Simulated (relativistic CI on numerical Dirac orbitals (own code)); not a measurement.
Radial parameters of Fr¹⁵⁺

Computed by Dirac-Coulomb-Breit CI, KLI orbitals optimised for each configuration, model QED, unscaled Slater integrals (own radial code, finite nucleus).

Slater integrals F^k, G^k are unscaled and averaged over j, outside the closed core [Kr] 4d10 4f14; ζ comes from projecting the Hamiltonian with its Breit term on Σ l·s of the shell.

- 5s2 5p6 5d4: F^2(5d,5d) = 115500, F^4(5d,5d) = 79440, ζ(5d) = 20327 cm⁻¹; <r>(5d) = 0.9148, <r^2>(5d) = 0.9396 (bohr units).
- 5s2 5p6 5d3 5f: F^2(5d,5d) = 115630, F^4(5d,5d) = 79515, ζ(5d) = 20549, F^2(5d,5f) = 99192, F^4(5d,5f) = 66440, G^1(5d,5f) = 120840, G^3(5d,5f) = 76495, G^5(5d,5f) = 55397, ζ(5f) = 2201.7 cm⁻¹; <r>(5d) = 0.9131, <r^2>(5d) = 0.9366, <r>(5f) = 1.106, <r^2>(5f) = 1.386 (bohr units).
- 5s2 5p5 5d5: ζ(5p) = 213520, F^2(5d,5d) = 115660, F^4(5d,5d) = 79547, F^2(5p,5d) = 120630, G^1(5p,5d) = 149180, G^3(5p,5d) = 94920, ζ(5d) = 20516 cm⁻¹; <r>(5p) = 0.8012, <r^2>(5p) = 0.7183, <r>(5d) = 0.9133, <r^2>(5d) = 0.9366 (bohr units).

**Question.** Give the Racah parameters of the d shell in 5s2 5p6 5d4.

**Answer.** B = F²/49 − 5F⁴/441 = 1457 cm⁻¹ and C = 35F⁴/441 = 6305 cm⁻¹.

In this model ζ of a weakly bound d, f or g electron outside closed shells comes out too small, for d by up to a factor of two or three and at times with the wrong sign; that of an outer p electron is too small as well.

Averages of the first 10 configurations, taken without configuration mixing, which lowers the lowest level and can move excited configurations by several eV; other configurations of the list can lie among them:

```
    Configuration  Parity  States  Average energy above the lowest level (eV)
      5s2 5p6 5d4    even     210                                        17.2
   5s2 5p6 5d3 5f     odd    1680                                       116.1
      5s2 5p5 5d5     odd    1512                                       120.0
   5s2 5p6 5d3 6s    even     240                                        90.0
   5s2 5p6 5d3 6p     odd     720                                       120.4
   5s2 5p6 5d3 5g    even    2160                                       189.7
       5s 5p6 5d5    even     504                                       205.8
5s2 5p6 5d2 5f 6s     odd    1260                                       190.5
5s2 5p6 5d2 6s 6p     odd     540                                       194.8
   5s2 5p6 5d3 6d    even    1200                                       159.6
```

Run time: the calculation behind this needed 2.1 s on one thread of Arm Neoverse V2. The host was shared with other jobs, which can slow a run.
